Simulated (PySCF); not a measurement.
Atoms are numbered as in `[CH2:1]=[N:2][c:3]1[cH:4][cH:5][cH:6][cH:7][n:8]1` (H(Xn): hydrogen on atom n). Ha(C1) is cis to C3; Hb(C1) is trans to C3.

GIAO PBE0/pcSseg-1 shifts (PySCF 2.14.0 with density-fitted response routines, gas phase, non-relativistic, equivalent atoms averaged), each against references optimised in the same way as the molecule (TMS, NH3).

On the GFN2-xTB geometry: C3 166.3, C1 160.6, C7 155.4, C5 143.3, C6 126.0, C4 125.9, N2 401.7, N8 326.7, H(C7) 8.78, Ha(C1) 8.33, H(C5) 8.01, Hb(C1) 7.57, H(C4) 7.49, H(C6) 7.24 ppm.

What changes on the PBE0-D3(BJ)/def2-SVP geometry?

## Answers


```csv
atoms,δ (ppm),change
C3,163.4,-2.9
C1,162.6,+2.0
C7,153.9,-1.5
C5,143.7,+0.4
C6,128.4,+2.4
C4,129.7,+3.8
N2,389.8,-11.9
N8,322.3,-4.4
H(C7),8.57,-0.21
Ha(C1),9.11,+0.78
H(C5),7.85,-0.16
Hb(C1),7.57,+0.00
H(C4),7.52,+0.03
H(C6),7.15,-0.09
```

Bonds between heavy atoms that differ most (equivalent bonds averaged): N2–C3 1.383 → 1.408 Å, C1–N2 1.256 → 1.269 Å, C6–C7 1.386 → 1.396 Å, C4–C5 1.380 → 1.390 Å, C7–N8 1.320 → 1.326 Å. Mean change of bonds to hydrogen: C–H +0.014 Å.

Run times: of two timed runs behind this (PBE0/pcSseg-1 NMR shielding; inputs of 14 atoms), the shorter took 16 s of wall time and the longer 20 s, on one thread (processor not recorded).
